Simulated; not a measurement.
The numbers below are computed, except where a source is named.
Ac+, configuration [Rn] 7s2. Level of theory: scalar-relativistic Kohn-Sham, BLYP, spin-unpolarised, spherical densities, finite nucleus; Fermi nuclear charge, rms radius 5.6697 fm (a radial shooting solver on a logarithmic mesh with Libxc functionals).

Radial electron density D(r) = 4 pi r^2 rho(r):

```
   r/bohr * D(r) (the largest magnitude, 171, reaches the edge; | marks zero)
 0.001061 |     *
 0.001462 |         *
 0.002013 |             *
  0.00275 |                   *
 0.003787 |                          *
 0.005215 |                                 *
 0.007124 |                                      *
 0.009811 |                                        *
  0.01351 |                                     *
  0.01861 |                                   *
  0.02542 |                                        *
    0.035 |                                                  *
  0.04821 |                                                      *
  0.06586 |                                              *
  0.09069 |                                             *
   0.1249 |                                                    *
   0.1706 |                                       *
    0.235 |                               *
   0.3236 |                                    *
   0.4421 |                      *
   0.6088 |           *
   0.8384 |        *
    1.145 |    *
    1.577 |  *
    2.172 |*
    2.968 |*
    4.087 *
    5.628 *
    7.689 *
    10.59 *
```

D(r) has 4 maxima, at r = 0.00913, 0.0445, 0.124, 0.308 bohr, and minima at 0.0182, 0.0785, 0.220 bohr, inside which lie 1.85, 10.89, 30.14 electrons.

Timing: the run behind this took 0.21 s of wall time on one thread (processor not recorded).
